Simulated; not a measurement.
Reactions of `CC#CC(F)F`.

Calculated with an electronic-structure code (gas phase, PBE0-D4/def2-TZVP geometries, no zero-point term in ΔE). CBS: MP2 limit from def2 TZ/QZ plus the TZ coupled-cluster correction, frozen cores. This one scheme is used for every species, atoms too. Double bonds are as drawn, so ΔE can hold a change between cis and trans. DFT in def2-TZVPP. B3LYP here is the variant with VWN-RPA as its local correlation; programs differ in this. No spin–orbit coupling; open shells (•) take unrestricted orbitals. Spin–orbit coupling would lower the free atoms: a little for C, F. One conformer a species, not always the lowest. Close contacts that the SMILES don't draw, and that count in the energies: O···B 1.68 Å in `BCO`.

```json
{"reaction": "`CC#CC(F)F` + H₂ → `CC#CCF` + H–F", "B2PLYP (kJ/mol)": "-71", "ωB97X-V (kJ/mol)": "-64", "B3LYP-D4 (kJ/mol)": "-67", "CCSD/CBS(def2) (kJ/mol)": "-81", "CCSD(T)/CBS(def2) (kJ/mol)": "-78"}
{"reaction": "`CC#CC(F)F` + `[SiH3]S` → `CC#CS[SiH3]` + `FCF`", "B2PLYP (kJ/mol)": "8", "ωB97X-V (kJ/mol)": "12", "B3LYP-D4 (kJ/mol)": "6", "CCSD/CBS(def2) (kJ/mol)": "11", "CCSD(T)/CBS(def2) (kJ/mol)": "9"}
{"reaction": "`CC#CC(F)F` → 4 C• + 2 F• + 4 H•", "B2PLYP (kJ/mol)": "4242", "ωB97X-V (kJ/mol)": "4270", "B3LYP-D4 (kJ/mol)": "4269", "CCSD/CBS(def2) (kJ/mol)": "4182", "CCSD(T)/CBS(def2) (kJ/mol)": "4262"}
{"reaction": "`CC#CC(F)F` + `C=N` → `C=NC#CC` + `FCF`", "B2PLYP (kJ/mol)": "12", "ωB97X-V (kJ/mol)": "19", "B3LYP-D4 (kJ/mol)": "7", "CCSD/CBS(def2) (kJ/mol)": "22", "CCSD(T)/CBS(def2) (kJ/mol)": "20"}
{"reaction": "`CC#CC(F)F` → `F[C]F` + `C#CC`", "B2PLYP (kJ/mol)": "242", "ωB97X-V (kJ/mol)": "247", "B3LYP-D4 (kJ/mol)": "245", "CCSD/CBS(def2) (kJ/mol)": "242", "CCSD(T)/CBS(def2) (kJ/mol)": "242"}
{"reaction": "`CC#CC(F)F` + `C=C` → `C=CC(F)F` + `C#CC`", "B2PLYP (kJ/mol)": "-8", "ωB97X-V (kJ/mol)": "-12", "B3LYP-D4 (kJ/mol)": "-8", "CCSD/CBS(def2) (kJ/mol)": "-14", "CCSD(T)/CBS(def2) (kJ/mol)": "-13"}
{"reaction": "`CC#CC(F)F` + `BCO` → `BCOC(F)F` + `C#CC`", "B2PLYP (kJ/mol)": "-14", "ωB97X-V (kJ/mol)": "-20", "B3LYP-D4 (kJ/mol)": "-18", "CCSD/CBS(def2) (kJ/mol)": "-20", "CCSD(T)/CBS(def2) (kJ/mol)": "-15"}
{"reaction": "`CC#CC(F)F` → `C=C/C(F)=C\\F`", "B2PLYP (kJ/mol)": "-18", "ωB97X-V (kJ/mol)": "-21", "B3LYP-D4 (kJ/mol)": "-32", "CCSD/CBS(def2) (kJ/mol)": "-17", "CCSD(T)/CBS(def2) (kJ/mol)": "-20"}
{"reaction": "`CC#CC(F)F` + `CF` → `FCC#CC(F)F` + CH₄", "B2PLYP (kJ/mol)": "3", "ωB97X-V (kJ/mol)": "4", "B3LYP-D4 (kJ/mol)": "3", "CCSD/CBS(def2) (kJ/mol)": "6", "CCSD(T)/CBS(def2) (kJ/mol)": "5"}
{"reaction": "`CC#CC(F)F` → `C=C(F)/C=C/F`", "B2PLYP (kJ/mol)": "-40", "ωB97X-V (kJ/mol)": "-43", "B3LYP-D4 (kJ/mol)": "-53", "CCSD/CBS(def2) (kJ/mol)": "-38", "CCSD(T)/CBS(def2) (kJ/mol)": "-41"}
```

Largest T1 diagnostic: 0.017, for `F[C]F`.

Wall-clock times of runs on species here (2 to 11 atoms): PBE0-D4/def2-TZVPP single point (20 runs), 0.05 to 7.5 s each; B3LYP-D4/def2-TZVPP single point (20 runs), 0.1 to 14 s each; wB97X-V/def2-TZVPP single point (20 runs), 0.15 to 17 s each; PBE0-D4/def2-TZVP relaxation (20 runs), 0.15 to 80 s each; CCSD(T)/def2-TZVPP single point (20 runs), 0.1 s to 5.7 min each; PBE0-D4/def2-TZVP vibrational analysis (19 runs), 0.15 s to 6.1 min each. They ran on 2 to 4 threads of various AMD EPYC, Arm Neoverse and Intel Xeon processors (where recorded). Some hosts were shared with other jobs. The program was a development build.
